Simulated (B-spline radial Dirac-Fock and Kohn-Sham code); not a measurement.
# Auger decay of the M3 hole in Cf⁺

System: Cf⁺, configuration 1s2 2s2 2p6 3s2 3p6 3d10 4s2 4p6 4d10 4f14 5s2 5p6 5d10 5f10 6s2 6p6 7s1.

Level of theory: one-electron (LDA, Dirac) transition rates at Dirac-Fock energies; an atomic code on a B-spline grid. Kinetic energies are configuration averages from the vacuum level; the two-hole energies are estimated from single-hole states.

```csv
transition,kinetic energy (eV),width (meV),share (%)
M3-M5N6,279.8,2880,24.9
M3-M5N7,298.4,3510,30.3
M3-M4O3,347.4,146,1.3
M3-M5O1,418.9,336,2.9
M3-M5O2,498.6,366,3.2
M3-M5O3,584.3,344,3.0
M3-M5O4,703.6,117,1.0
M3-M5O5,716.9,176,1.5
M3-M5O6,846.2,140,1.2
M3-M5O7,848.1,157,1.4
M3-N3N3,2485.4,140,1.2
M3-N3N4,2786.2,214,1.9
M3-N3N5,2849.5,274,2.4
M3-N3N6,3242.7,214,1.9
M3-N3N7,3259.7,243,2.1
M3-N6N7,4015.4,259,2.2
```

Coster-Kronig rates are the weakest part of this model and often come out 1.5 to 2.5 times too large. The listed channels hold 82 % of the non-radiative rate. Summed by principal shells, of 11.6 eV in all: MMN 56.8 %, MNN 18.4 %, MMO 17.1 %, MNO 5.0 %, MMP 1.8 %, MNP 0.4 %.

Values without a named source are computed, but for edge energies of neutral atoms, which are taken from tables.
